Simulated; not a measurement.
The numbers below are computed, except where a source is named.
Neutral mendelevium, 101 electrons, occupied as [Rn] 5f13 6d1 7s1 (not the ground configuration).

Code: a radial shooting solver on a logarithmic mesh with Libxc functionals. Model: scalar-relativistic Kohn-Sham, r2SCAN, spin-polarised, spherical densities, finite nucleus; open shells are filled with parallel spins first (spin-orbit coupling, left out, can overturn this in heavy ions); meta-GGA in the generalised Kohn-Sham scheme; Fermi nuclear charge, rms radius 5.89 fm (estimated from 0.836 A^(1/3) + 0.57 fm).

Energy parts (hartree):
part                       energy
total                 -35612.5958
kinetic                43759.6922
electron-nucleus      -91897.6799
Hartree                13086.4383
exchange-correlation    -561.0464

Orbitals (lengths in bohr, moments of r in powers of bohr; r(max) is where P^2 peaks; r(90%) holds 90 % of the orbital's charge):
orbital  occ.  eigenvalue (hartree)  r(90%)    r(max)   <1/r>       <r^4>
1s up       1             -5378.780  0.0221  0.006774   146.7   1.171e-07
1s down     1             -5378.780  0.0221  0.006774   146.7   1.171e-07
2s up       1             -1045.098  0.0777   0.04153   34.68  0.00001525
2s down     1             -1045.097  0.0777   0.04153   34.68  0.00001525
2p up       3             -835.9375  0.0779   0.03659   27.27  0.00001548
2p down     3             -835.9371  0.0779   0.03659   27.27  0.00001548
3s up       1             -272.0536   0.188    0.1184   12.65   0.0005355
3s down     1             -272.0460   0.188    0.1184   12.66   0.0005355
3p up       3             -215.0475   0.202    0.1236   10.61   0.0006938
3p down     3             -215.0393   0.202    0.1236   10.61   0.0006938
3d up       5             -172.4584   0.190    0.1017   9.710   0.0005453
3d down     5             -172.4519   0.190    0.1017   9.710   0.0005453
4s up       1             -73.18507   0.392    0.2626   5.542     0.01032
4s down     1             -73.18126   0.392    0.2626   5.541     0.01032
4p up       3             -54.59186   0.432    0.2852   4.747     0.01511
4p down     3             -54.58951   0.432    0.2852   4.747     0.01511
4d up       5             -38.27868   0.457    0.2877   4.276     0.01857
4d down     5             -38.27559   0.457    0.2877   4.276     0.01857
4f up       7             -21.91452   0.459    0.2462   3.932     0.01871
4f down     7             -21.90799   0.459    0.2462   3.932     0.01870
5s up       1             -16.87662   0.786    0.5346   2.555      0.1689
5s down     1             -16.85631   0.785    0.5344   2.557      0.1686
5p up       3             -10.93980   0.898    0.5989   2.168      0.2876
5p down     3             -10.91233   0.898    0.5987   2.169      0.2871
5d up       5              -5.32021    1.06    0.6661   1.826      0.5513
5d down     5              -5.28819    1.06    0.6657   1.827      0.5512
5f up       7              -0.21648    1.76    0.8023   1.247       5.835
5f down     6              -0.18401    1.76    0.8022   1.248       5.455
6s up       1              -2.32818    1.76     1.121   1.079       4.237
6s down     1              -2.30263    1.76     1.122   1.077       4.241
6p up       3              -0.97166    2.32     1.375  0.8139       12.90
6p down     3              -0.94740    2.30     1.375  0.8170       12.28
6d up       1              -0.02942    7.35     2.512  0.3310        1420
7s up       1              -0.17728    5.65     3.207  0.3253       434.5
7s down     0              -0.10179    5.87     3.197  0.3229       521.2

The highest occupied level is 6d up at -0.800 eV. The configuration is held as typed, so some empty levels lie below it. The spin density at the nucleus is 264.0 e/bohr^3 (1s 1.3, 2s -0.6, 3s -8.7, 4s 12.1, 5s -29.8, 6s 19.4, 7s 270.5). Summed over all electrons, <r^2> = 92.81 bohr^2, which gives a Langevin (diamagnetic) susceptibility term of -73.5 x 10^-6 cm^3/mol. The density falls to 0.001 e/bohr^3 at r = 4.92 bohr. The electron density at the nucleus is 1.495e+07 e/bohr^3 (large components only).

The run behind this needed 0.38 s (wall time) on one thread (processor not recorded).
